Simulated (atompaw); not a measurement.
**Pseudopotential generation for Fe (Z = 26): PAW (atompaw), PBE, non-relativistic.**

Input for atompaw 4.2.0.5:

```
Fe 26
GGA-PBE loggrid 1500 logderivrange -6 5 276
4 4 3 0 0 0
4 1 0
3 2 6
0 0 0
c
c
c
v
c
v
v
v
2
1.95 1.65 1.30 1.90
y
3.45
n
n
y
2.45
n
custom rrkj gramschmidtortho besselshape
bessel
1.95
1.95
1.20
1.95
1.95
1.00
PWSCFOUT
UPFDX 0.0125d0 UPFXMIN -7.d0 UPFZMESH 26.d0
END
```

Command:

```bash
atompaw < Fe.input > Fe.log
```

Resulting log (summary file):

```
Completed calculations for Fe (AE)

 Exchange-correlation type: GGA, Perdew-Burke-Ernzerhof

 Radial integration grid is logarithmic
 r0 =   3.1899155E-04 h =   8.2937802E-03   n =      1500 rmax =   8.0000000E+01

 Non-relativistic calculation

 AEatom converged in  35 iterations
   nz     =  26.00
   delta  =       3.151235889171E-17

 All Electron Orbital energies:
  n  l      occupancy      energy
  1  0      2.0000000E+00 -5.0957938E+02
  2  0      2.0000000E+00 -5.9259487E+01
  3  0      2.0000000E+00 -6.7576424E+00
  4  0      2.0000000E+00 -3.8227646E-01
  2  1      6.0000000E+00 -5.1137673E+01
  3  1      6.0000000E+00 -4.3828147E+00
  4  1      0.0000000E+00 -9.9355118E-02
  3  2      6.0000000E+00 -5.7151127E-01

 Total energy
   Total                    :    -2526.59086520426581

 ---
 Completed calculations for Fe (SC)

 Exchange-correlation type: GGA, Perdew-Burke-Ernzerhof

 Radial integration grid is logarithmic
 r0 =   3.1899155E-04 h =   8.2937802E-03   n =      1500 rmax =   8.0000000E+01

 Non-relativistic calculation

 SCatom converged in   2 iterations
   nz     =  26.00
   delta  =       1.849923369414E-17

 Valence Electron Orbital energies:
  n  l      occupancy      energy
   4  0      2.0000000E+00 -3.8227646E-01
   3  1      6.0000000E+00 -4.3828147E+00
   4  1      0.0000000E+00 -9.9355118E-02
   3  2      6.0000000E+00 -5.7151127E-01

 Total energy
   Total                    :    -2526.59086520454548
   Valence                  :     -263.50946024098425

 PAW parameters:
       lmax =            2
         rc =    1.9631461789704825
        irc =         1053
   rc_shape =    1.6630336874433231
    rc_vloc =    1.3074408448104506
    rc_core =    1.9148952956678089
   Vloc: truncated form - Vps(r)=A.sin(qr)/r for r<rc
   Projector type: RRKJ pseudization + Gram-Schmidt ortho.
   Bessel compensation charge shape zeroed at   1.6630E+00

 Number of basis functions     6
 No.   n  nodes  l      Energy         Cp coeff         Occ
  1    4    3    0   -0.3822765E+00  0.1000000E+01  0.2000000E+01
  2  999    4    0    0.3450000E+01  0.7041424E-01  0.0000000E+00
  3    3    1    1   -0.4382815E+01  0.1000000E+01  0.6000000E+01
  4    4    2    1   -0.9935512E-01  0.8741705E+00  0.0000000E+00
  5    3    0    2   -0.5715113E+00  0.1000000E+01  0.6000000E+01
  6  999    1    2    0.2450000E+01  0.9893133E+00  0.0000000E+00

 Eigenvalues of overlap operator (in the basis of projectors):
    1        2.65920770E-01
    2        6.13338640E-01
    3        3.96659961E+00
    4        1.08059232E+01
    5        1.75147926E+01
    6        5.20899463E+02

 Orbital leakage outside PAW augmentation regions
   orb  is_core?  %out_of_sphere
   1 0    T           0.00
   2 0    T           0.00
   3 0    T           0.35
   4 0    F          82.83
   2 1    T           0.00
   3 1    F           0.93
   4 1    F          94.83
   3 2    F          10.59

 Summary of PAW energies
   Total valence energy     :   -263.51298122168669
   Smooth energy            :     63.21148811348987
   One center               :   -326.72446933517654
   Smooth kinetic           :     53.51144347855828
   Vloc energy              :      6.77327453627588
   Smooth exch-corr         :    -11.95178761228425
   One-center xc            :    -98.26044032194892
```

The run took about 0.73 s on one core of a shared server CPU.
